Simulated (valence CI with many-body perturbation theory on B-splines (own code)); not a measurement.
Values are calculated unless marked as measured or tabulated.
Cn30+: what each term of the Hamiltonian does

Level of theory: valence CI with perturbative core correlation (CI+MBPT): four valence electrons over a frozen Dirac-Fock core [Xe] 4f14 5d10, radial functions for each j: 8 s, 8 p, 9 d, 9 f, 6 g, 3 h, 2 i, with the one-electron correlation potential Σ1 (screened to all orders), the two-electron term Σ2, the three-electron term Σ3, Breit, model QED; selected single and double excitations, second order for the rest, scaled by the run's own slope (own B-spline code, finite nucleus).

No measured spectrum was set against this ion. As an estimate, large intervals hold to a few tenths of a per cent, small ones and those within an open d or f shell to about a per cent. Core correlation moves these levels by up to 14000 cm⁻¹, and in measured spectra 5 to 20 % of such shifts remained as error; rates that hang on mixing are uncertain with them. The start configuration was taken from a lighter ion of the sequence.

Each rung adds one term. CI alone is the Dirac-Coulomb CI over the frozen core; QED comes last and gives the full result, which names the levels. Energies are above (5f5/2^4) J=4 on the same rung, in cm⁻¹.

Levels are named by their leading jj configuration (3d3/2^4 stands for four electrons in 3d with j = 3/2), which in mixed levels can hold well under half, so a name can repeat and another be missing. Letters in brackets count levels of one name in rising energy.

| Level | CI alone |
| --- | --- |
| (5f5/2^4) J=2 | 20574 |
| (5f5/2^3 5f7/2) J=5 [a] | 53389 |
| (5f5/2^3 6s) J=4 | 37904 |
| (5f5/2^4) J=0 | 64727 |
| (5f5/2^3 5f7/2) J=4 [a] | 66325 |
| (5f5/2^3 5f7/2) J=1 [a] | 69281 |
| (5f5/2^3 5f7/2) J=6 [a] | 73682 |
| (5f5/2^3 6s) J=5 | 49358 |
| (5f5/2^3 5f7/2) J=3 [a] | 76291 |
| (5f5/2^3 5f7/2) J=7 | 79728 |
| (5f5/2^3 5f7/2) J=2 [a] | 77787 |
| (5f5/2^3 5f7/2) J=3 [b] | 80042 |
| (5f5/2^3 5f7/2) J=8 | 83607 |
| (5f5/2^3 5f7/2) J=2 [b] | 85703 |
| (5f5/2^3 6s) J=1 | 67831 |
| (5f5/2^3 5f7/2) J=5 [b] | 95418 |

**Question.** What do these energies become with core correlation, Breit and QED?

**Answer.** (5f5/2^4) J=2 20352 (-221); (5f5/2^3 5f7/2) J=5 [a] 54283 (+894); (5f5/2^3 6s) J=4 61298 (+23394); (5f5/2^4) J=0 63578 (-1149); (5f5/2^3 5f7/2) J=4 [a] 67040 (+715); (5f5/2^3 5f7/2) J=1 [a] 70358 (+1076); (5f5/2^3 5f7/2) J=6 [a] 73301 (-381); (5f5/2^3 6s) J=5 73772 (+24414); (5f5/2^3 5f7/2) J=3 [a] 77195 (+904); (5f5/2^3 5f7/2) J=7 77924 (-1804); (5f5/2^3 5f7/2) J=2 [a] 78061 (+274); (5f5/2^3 5f7/2) J=3 [b] 80262 (+220); (5f5/2^3 5f7/2) J=8 80994 (-2614); (5f5/2^3 5f7/2) J=2 [b] 86126 (+423); (5f5/2^3 6s) J=1 90983 (+23152); (5f5/2^3 5f7/2) J=5 [b] 94406 (-1012).

**Question.** How does the ionisation energy move along the ladder, and which term matters most?

**Answer.** CI alone 828.76, + Σ1 831.77, + Σ2 835.48, + Σ3 835.40, + Breit 835.21, + QED 835.31 eV. The largest step is Σ2, 3.72 eV.

Cost: the run behind this took 6.7 min (wall time) on one thread of Intel Xeon at 2.3 GHz. The host was shared with other jobs, which can slow a run.
